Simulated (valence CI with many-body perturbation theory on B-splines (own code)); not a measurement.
The numbers below are computed, except where a source is named.
# Mc CIX in three bases

Level of theory: valence CI with perturbative core correlation (CI+MBPT): five valence electrons over a frozen Dirac-Fock core [He], radial functions for each j: 9 s, 9 p, 8 d, 6 f, 3 g, 1 h, with the one-electron correlation potential Σ1 (screened to all orders), the two-electron term Σ2, the three-electron term Σ3, Breit, model QED; selected single and double excitations, second order for the rest, scaled by the run's own slope (own B-spline code, finite nucleus).

The last digits are not significant, and no measured levels were compared; by estimate large intervals hold to a few tenths of a per cent, small ones and those within an open d or f shell to about a per cent. Among the levels kept, up to 2300 cm⁻¹ of a level comes from second order outside the variational space, and about a tenth of that is noise between levels of different J, which matters for small intervals. The start configuration was taken from a lighter ion of the sequence.

The reference run has the lowest level (2s^2 2p1/2^2 2p3/2) J=3/2 and an ionisation energy of 42993.0 eV. Its largest variational space holds 20000 state functions.

Levels are named by their leading jj configuration (3d3/2^4 stands for four electrons in 3d with j = 3/2), which in mixed levels can hold well under half, so a name can repeat and another be missing.

Changed runs:
A. basis 6 s, 6 p, 5 d, 3 f, 1 g
B. basis 5 s, 5 p, 4 d, 2 f

Excitation energies of the reference run in eV, and shifts in cm⁻¹:

```
                     Level  Reference       A       B
(2s^2 2p1/2 2p3/2^2) J=3/2      12978   +2203   +2353
(2s^2 2p1/2 2p3/2^2) J=5/2      12986   +2671   +3192
(2s^2 2p1/2 2p3/2^2) J=1/2      13108   +2136   +2420
(2s 2p1/2^2 2p3/2^2) J=5/2      13564   +1812   +1236
(2s 2p1/2^2 2p3/2^2) J=1/2      13776   +1341    +551
(2s 2p1/2^2 2p3/2^2) J=3/2      13781   +1770   +1373
   (2s^2 2p1/2^2 3s) J=1/2      19762    -156    -170
(2s^2 2p1/2^2 3p1/2) J=1/2      19942    -267    -744
(2s^2 2p1/2^2 3p3/2) J=3/2      23773    +381     +96
(2s^2 2p1/2^2 3d3/2) J=3/2      23922   +1047   +2081
(2s^2 2p1/2^2 3d5/2) J=5/2      24659    +992   +1706
      (2s^2 2p3/2^3) J=3/2      26186   +3482   +3722
    Ionisation energy (eV)    42993.0  +0.058  +0.012
```

Time and hardware: 3 timed runs behind this needed 8.8 to 18 s of wall time each, on one thread of Arm Neoverse V1. The hosts were shared with other jobs, which can slow a run.
